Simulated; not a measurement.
Input (B3LYP-D3(BJ)/def2-TZVP):

Input:
```yaml
crystal:
  periodic: [false, false, false]
  atoms:
    - {symbol: F, position_ang: [-0.32982433, -0.08400787, -1.20103662]}
    - {symbol: H, position_ang: [0.05849250, 0.00492149, 0.13408208]}
    - {symbol: H, position_ang: [0.30588948, 0.06125114, 0.99298929]}
basis:
  gaussian:
    orbitals: def2-TZVP
hamiltonian:
  xc: b3lyp
  dispersion: d3bj
magnetization: {spin_polarized: true, initial_magnetization: 1}
relax: {f_tol: 0.002, max_steps: 150}
```

Output:

```
Functional definition: B3LYP
integrals: 0.00 GiB planned
244 factors; their error is unknown
mean field: 0.08 GiB planned
mean field evaluation 1: about -2746.1288 eV, gradient 1.7e1 eV
mean field evaluation 2: about -2743.7367 eV, gradient 3.3e1 eV
mean field evaluation 4: about -2747.1749 eV, gradient 2.2e-1 eV
mean field evaluation 8: about -2747.1847 eV, gradient 3.6e-3 eV
mean field evaluation 16: about -2746.3523 eV, gradient 8.4e0 eV
mean field -2747.18469157 eV, -100.9571753064 hartree, gradient 3.3e-5 eV, S^2 0.761321; 2 other end points of the search recorded, 0 dependent functions left out
the calculation of the forces begins
reference -2747.18483400 eV, -100.9571805409 hartree; 6, 5 occupied and 37, 38 virtual orbitals, 244 factors
relax step   1: F+E_penalty+E_count = -2747.20479776 eV  Δ(F+E_penalty+E_count) = +0.000e0 eV  max|allowed force component| = 1.277e0 eV/Å  Δτ_max = 0.0000 Å  (49 SCF iters, accepted)
these checks for a lower state are left out or cut short: starts, cluster_reference, orbital_swaps, neighbouring_geometries, increment
integrals: 0.00 GiB planned
244 factors; their error is unknown
mean field: 0.08 GiB planned
mean field -2747.31817874 eV, -100.9620808694 hartree, gradient 2.0e-5 eV, S^2 0.758551; 0 other end points of the search recorded, 0 dependent functions left out
the calculation of the forces begins
reference -2747.31831699 eV, -100.9620859500 hartree; 6, 5 occupied and 37, 38 virtual orbitals, 244 factors
relax step   2: F+E_penalty+E_count = -2747.33329761 eV  Δ(F+E_penalty+E_count) = -1.285e-1 eV  max|allowed force component| = 1.326e0 eV/Å  Δτ_max = 0.0817 Å  (30 SCF iters, accepted)
these checks for a lower state are left out or cut short: starts, cluster_reference, orbital_swaps, neighbouring_geometries, increment
integrals: 0.00 GiB planned
244 factors; their error is unknown
mean field: 0.08 GiB planned
mean field evaluation 32: about -2747.4241 eV, gradient 1.3e-1 eV
mean field -2747.43368032 eV, -100.9663254742 hartree, gradient 7.3e-6 eV, S^2 0.757783; 0 other end points of the search recorded, 0 dependent functions left out
the calculation of the forces begins
reference -2747.43381976 eV, -100.9663305985 hartree; 6, 5 occupied and 37, 38 virtual orbitals, 244 factors
relax step   3: F+E_penalty+E_count = -2747.44806706 eV  Δ(F+E_penalty+E_count) = -1.148e-1 eV  max|allowed force component| = 2.000e0 eV/Å  Δτ_max = 0.0705 Å  (30 SCF iters, accepted)
these checks for a lower state are left out or cut short: starts, cluster_reference, orbital_swaps, neighbouring_geometries, increment
integrals: 0.00 GiB planned
244 factors; their error is unknown
mean field: 0.08 GiB planned
mean field -2747.55533621 eV, -100.9707962457 hartree, gradient 5.9e-6 eV, S^2 0.756871; 0 other end points of the search recorded, 0 dependent functions left out
the calculation of the forces begins
reference -2747.55547828 eV, -100.9708014669 hartree; 6, 5 occupied and 37, 38 virtual orbitals, 244 factors
relax step   4: F+E_penalty+E_count = -2747.57117804 eV  Δ(F+E_penalty+E_count) = -1.231e-1 eV  max|allowed force component| = 2.101e0 eV/Å  Δτ_max = 0.0393 Å  (30 SCF iters, accepted)
these checks for a lower state are left out or cut short: starts, cluster_reference, orbital_swaps, neighbouring_geometries, increment
integrals: 0.00 GiB planned
244 factors; their error is unknown
mean field: 0.08 GiB planned
mean field -2747.14554645 eV, -100.9557367500 hartree, gradient 1.4e-5 eV, S^2 0.750867; 0 other end points of the search recorded, 0 dependent functions left out
the calculation of the forces begins
reference -2747.14568886 eV, -100.9557419833 hartree; 6, 5 occupied and 37, 38 virtual orbitals, 244 factors
relax step   5: F+E_penalty+E_count = -2747.16296868 eV  Δ(F+E_penalty+E_count) = +4.082e-1 eV  max|allowed force component| = 1.196e1 eV/Å  Δτ_max = 0.1962 Å  (31 SCF iters, rejected (line search))
these checks for a lower state are left out or cut short: starts, cluster_reference, orbital_swaps, neighbouring_geometries, increment
integrals: 0.00 GiB planned
244 factors; their error is unknown
mean field: 0.08 GiB planned
mean field evaluation 64: about -2747.8227 eV, gradient 1.4e-5 eV
mean field -2747.82273469 eV, -100.9806229587 hartree, gradient 1.4e-5 eV, S^2 0.754224; 0 other end points of the search recorded, 0 dependent functions left out
the calculation of the forces begins
reference -2747.82288097 eV, -100.9806283343 hartree; 6, 5 occupied and 37, 38 virtual orbitals, 244 factors
relax step   6: F+E_penalty+E_count = -2747.83997960 eV  Δ(F+E_penalty+E_count) = -2.688e-1 eV  max|allowed force component| = 2.015e0 eV/Å  Δτ_max = 0.0871 Å  (32 SCF iters, accepted)
these checks for a lower state are left out or cut short: starts, cluster_reference, orbital_swaps, neighbouring_geometries, increment
integrals: 0.00 GiB planned
244 factors; their error is unknown
mean field: 0.08 GiB planned
mean field -2748.01943752 eV, -100.9878516544 hartree, gradient 1.8e-5 eV, S^2 0.751731; 0 other end points of the search recorded, 0 dependent functions left out
the calculation of the forces begins
reference -2748.01958531 eV, -100.9878570857 hartree; 6, 5 occupied and 37, 38 virtual orbitals, 244 factors
relax step   7: F+E_penalty+E_count = -2748.03658775 eV  Δ(F+E_penalty+E_count) = -1.966e-1 eV  max|allowed force component| = 7.294e-1 eV/Å  Δτ_max = 0.0975 Å  (32 SCF iters, accepted)
these checks for a lower state are left out or cut short: starts, cluster_reference, orbital_swaps, neighbouring_geometries, increment
integrals: 0.00 GiB planned
244 factors; their error is unknown
mean field: 0.08 GiB planned
mean field -2748.11884899 eV, -100.9915049585 hartree, gradient 1.7e-5 eV, S^2 0.750723; 0 other end points of the search recorded, 0 dependent functions left out
the calculation of the forces begins
reference -2748.11899828 eV, -100.9915104447 hartree; 6, 5 occupied and 37, 38 virtual orbitals, 244 factors
relax step   8: F+E_penalty+E_count = -2748.13555617 eV  Δ(F+E_penalty+E_count) = -9.897e-2 eV  max|allowed force component| = 2.870e-1 eV/Å  Δτ_max = 0.1500 Å  (27 SCF iters, accepted)
these checks for a lower state are left out or cut short: starts, cluster_reference, orbital_swaps, neighbouring_geometries, increment
integrals: 0.00 GiB planned
244 factors; their error is unknown
mean field: 0.08 GiB planned
mean field -2748.14831376 eV, -100.9925877690 hartree, gradient 2.1e-5 eV, S^2 0.750376; 0 other end points of the search recorded, 0 dependent functions left out
the calculation of the forces begins
reference -2748.14846294 eV, -100.9925932510 hartree; 6, 5 occupied and 37, 38 virtual orbitals, 244 factors
relax step   9: F+E_penalty+E_count = -2748.16457800 eV  Δ(F+E_penalty+E_count) = -2.902e-2 eV  max|allowed force component| = 2.859e-1 eV/Å  Δτ_max = 0.1044 Å  (27 SCF iters, accepted)
these checks for a lower state are left out or cut short: starts, cluster_reference, orbital_swaps, neighbouring_geometries, increment
integrals: 0.00 GiB planned
244 factors; their error is unknown
mean field: 0.08 GiB planned
mean field evaluation 96: about -2748.1659 eV, gradient 1.8e-5 eV
mean field -2748.16591385 eV, -100.9932345603 hartree, gradient 1.8e-5 eV, S^2 0.750143; 0 other end points of the search recorded, 0 dependent functions left out
the calculation of the forces begins
reference -2748.16606175 eV, -100.9932399954 hartree; 6, 5 occupied and 37, 38 virtual orbitals, 244 factors
relax step  10: F+E_penalty+E_count = -2748.18111943 eV  Δ(F+E_penalty+E_count) = -1.654e-2 eV  max|allowed force component| = 8.723e-2 eV/Å  Δτ_max = 0.1795 Å  (28 SCF iters, accepted)
these checks for a lower state are left out or cut short: starts, cluster_reference, orbital_swaps, neighbouring_geometries, increment
integrals: 0.00 GiB planned
244 factors; their error is unknown
mean field: 0.08 GiB planned
mean field -2748.16621459 eV, -100.9932456123 hartree, gradient 1.9e-5 eV, S^2 0.750117; 0 other end points of the search recorded, 0 dependent functions left out
the calculation of the forces begins
reference -2748.16636211 eV, -100.9932510334 hartree; 6, 5 occupied and 37, 38 virtual orbitals, 244 factors
relax step  11: F+E_penalty+E_count = -2748.18122386 eV  Δ(F+E_penalty+E_count) = -1.044e-4 eV  max|allowed force component| = 2.018e-1 eV/Å  Δτ_max = 0.0296 Å  (28 SCF iters, accepted)
these checks for a lower state are left out or cut short: starts, cluster_reference, orbital_swaps, neighbouring_geometries, increment
integrals: 0.00 GiB planned
244 factors; their error is unknown
mean field: 0.08 GiB planned
mean field -2748.16676226 eV, -100.9932657389 hartree, gradient 1.8e-5 eV, S^2 0.750111; 0 other end points of the search recorded, 0 dependent functions left out
the calculation of the forces begins
reference -2748.16690973 eV, -100.9932711581 hartree; 6, 5 occupied and 37, 38 virtual orbitals, 244 factors
relax step  12: F+E_penalty+E_count = -2748.18166174 eV  Δ(F+E_penalty+E_count) = -4.379e-4 eV  max|allowed force component| = 6.919e-3 eV/Å  Δτ_max = 0.0147 Å  (29 SCF iters, accepted)
these checks for a lower state are left out or cut short: starts, cluster_reference, orbital_swaps, neighbouring_geometries, increment
integrals: 0.00 GiB planned
244 factors; their error is unknown
mean field: 0.08 GiB planned
mean field -2748.16678344 eV, -100.9932665169 hartree, gradient 3.7e-5 eV, S^2 0.750109; 0 other end points of the search recorded, 0 dependent functions left out
the calculation of the forces begins
reference -2748.16693088 eV, -100.9932719352 hartree; 6, 5 occupied and 37, 38 virtual orbitals, 244 factors
relax step  13: F+E_penalty+E_count = -2748.18166461 eV  Δ(F+E_penalty+E_count) = -2.865e-6 eV  max|allowed force component| = 1.715e-3 eV/Å  Δτ_max = 0.0026 Å  (19 SCF iters, accepted)
integrals: 0.00 GiB planned
244 factors; their error is unknown
mean field: 0.08 GiB planned
mean field evaluation 128: about -2748.1668 eV, gradient 1.1e-2 eV
mean field -2748.16678344 eV, -100.9932665169 hartree, gradient 3.7e-5 eV, S^2 0.750109; 1 other end points of the search recorded, 0 dependent functions left out
the calculation of the forces begins
reference -2748.16693088 eV, -100.9932719352 hartree; 6, 5 occupied and 37, 38 virtual orbitals, 244 factors
Total energy: -2748.18181205 eV, -100.9938188083 hartree
Atom 0 at    -0.341645    -0.086522    -1.246569 Å, force     0.000322     0.000062     0.001410 eV/Å
Atom 1 at    -0.085629    -0.028261    -0.356955 Å, force    -0.000371    -0.000068    -0.001715 eV/Å
Atom 2 at     0.461832     0.096948     1.529558 Å, force     0.000049     0.000006     0.000304 eV/Å
Dipole moment:     0.123691     0.028164     0.429392 e Å
```
